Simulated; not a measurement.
Hf4+, 68 electrons, occupied as [Kr] 4d10 4f14 5s1 5p6 5f1 (not the ground configuration). Calculated with a radial shooting solver on a logarithmic mesh with Libxc functionals: Dirac Kohn-Sham, PBE, spin-unpolarised, spherical densities, finite nucleus; open shells are shared between the two j in proportion to 2j + 1; Fermi nuclear charge, rms radius 5.347 fm.

Normalised radial functions P(r) = r R(r) (large component), r in bohr:

r	5p3/2	4f5/2	5f5/2
0.0008095	0.0006	0.0000	0.0000
0.001106	0.0012	0.0000	0.0000
0.001499	0.0021	0.0000	0.0000
0.002031	0.0036	0.0000	0.0000
0.002775	0.0064	0.0000	0.0000
0.003761	0.0112	0.0000	0.0000
0.005097	0.0191	0.0000	0.0000
0.006963	0.0326	0.0000	0.0000
0.009437	0.0534	0.0001	0.0000
0.01279	0.0846	0.0002	0.0000
0.01747	0.1291	0.0006	0.0001
0.02368	0.1818	0.0017	0.0003
0.03209	0.2311	0.0048	0.0009
0.04384	0.2487	0.0133	0.0025
0.05942	0.1916	0.0345	0.0064
0.08053	0.0305	0.0833	0.0154
0.11	-0.2050	0.1882	0.0348
0.1491	-0.3529	0.3729	0.0687
0.2021	-0.2275	0.6474	0.1185
0.2761	0.1881	0.9696	0.1747
0.3741	0.5172	1.2021	0.2088
0.5111	0.3357	1.2291	0.1927
0.6927	-0.3026	1.0398	0.1162
0.9388	-0.8896	0.7374	-0.0149
1.283	-0.9989	0.4272	-0.1947
1.738	-0.6664	0.1978	-0.3896
2.356	-0.2721	0.0668	-0.5496
3.218	-0.0595	0.0139	-0.5868
4.362	-0.0064	0.0016	-0.4357
5.911	-0.0002	0.0001	-0.1970
8.076	0.0000	0.0000	-0.0429
10.95	0.0000	0.0000	-0.0038

5p3/2: eigenvalue -81.442 eV, 3 radial nodes at r = 0.0841, 0.243, 0.608 bohr, <r> = 1.30 bohr, 90 % of the charge inside 1.88 bohr. 4f5/2: eigenvalue -69.114 eV, 0 radial nodes, <r> = 0.655 bohr, 90 % of the charge inside 1.10 bohr. 5f5/2: eigenvalue -19.137 eV, 1 radial node at r = 0.911 bohr, <r> = 3.33 bohr, 90 % of the charge inside 4.92 bohr.

Run time: the run behind this took 0.18 s on one thread (processor not recorded).
